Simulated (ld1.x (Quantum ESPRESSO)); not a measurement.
# silver (Ag) RRKJ: all-electron and pseudo phase curves

silver, norm-conserving RRKJ (Kleinman–Bylander form), made with ld1.x (Quantum ESPRESSO) 7.5 (PW91, fully relativistic). Core [Kr], reference 4d10 5s1 5p0. Waves: 5p (bound, empty): rc 3.25 bohr; 4d (bound): rc 1.25 bohr; 5s (bound): rc 2.05 bohr. Local part: the s channel. Core correction: Bessel-smoothed model core inside 1.05 bohr.

Open shells are filled in proportion to 2j + 1 (rel_dist='average').

The phase is arctan(r·u′/u) with u = r·R(r), unwrapped; energies in Ry, scanned from -3 to 5 Ry. A pole is an energy at which the radial function vanishes at the test radius. The pseudo phase is shifted by a multiple of π to meet the all-electron one at the reference energy, and phase errors are pseudo minus all-electron; the curves can meet again beyond the range given. Levels narrower than the energy grid can be missing from the lists of poles.

| channel | radius (bohr) | reference energy (Ry) | poles, all-electron | poles, pseudo | unbroken range about the reference energy with phases within 0.05 rad | phase error 1 Ry above the reference energy (rad) |
| --- | --- | --- | --- | --- | --- | --- |
| s | 3.56 | -0.33 | 0.24, 4.36 | 0.24, 3.74 | below 1.4 | -0.005 |
| p1/2 | 3.56 | -0.06 | 0.93 | 0.92, 4.87 | below 2.2 | -0.002 |
| p3/2 | 3.56 | -0.06 | 1.01 | 1.00, 4.92 | below 2.2 | -0.003 |
| d3/2 | 3.56 | -0.58 | -0.54, 2.39 | -0.54, 2.68 | below 0.5 | +0.029 |
| d5/2 | 3.56 | -0.54 | -0.49, 2.42 | -0.49, 2.70 | below 0.6 | +0.031 |

Phases in the d5/2 channel:

```tsv
E (Ry)	all-electron	pseudo
-3.00	1.412	1.412
-2.76	1.406	1.406
-2.52	1.398	1.398
-2.28	1.390	1.390
-2.04	1.380	1.380
-1.80	1.368	1.368
-1.56	1.353	1.354
-1.32	1.334	1.335
-1.08	1.306	1.307
-0.84	1.253	1.254
-0.60	0.788	0.792
-0.36	-1.774	-1.772
-0.12	-1.874	-1.870
0.12	-1.962	-1.954
0.36	-2.094	-2.074
0.60	-2.356	-2.298
0.84	-2.983	-2.808
1.08	-3.855	-3.659
1.32	-4.286	-4.182
1.56	-4.474	-4.409
1.80	-4.576	-4.527
2.04	-4.641	-4.600
2.28	-4.689	-4.650
2.52	-4.728	-4.688
2.76	-4.763	-4.720
3.00	-4.798	-4.748
3.24	-4.838	-4.775
3.48	-4.886	-4.803
3.72	-4.955	-4.834
3.96	-5.070	-4.870
4.20	-5.321	-4.918
4.44	-6.055	-4.988
4.68	-7.066	-5.104
4.92	-7.446	-5.343
```

Time and hardware: the run behind this took 1.5 s of wall time on one thread (processor not recorded).
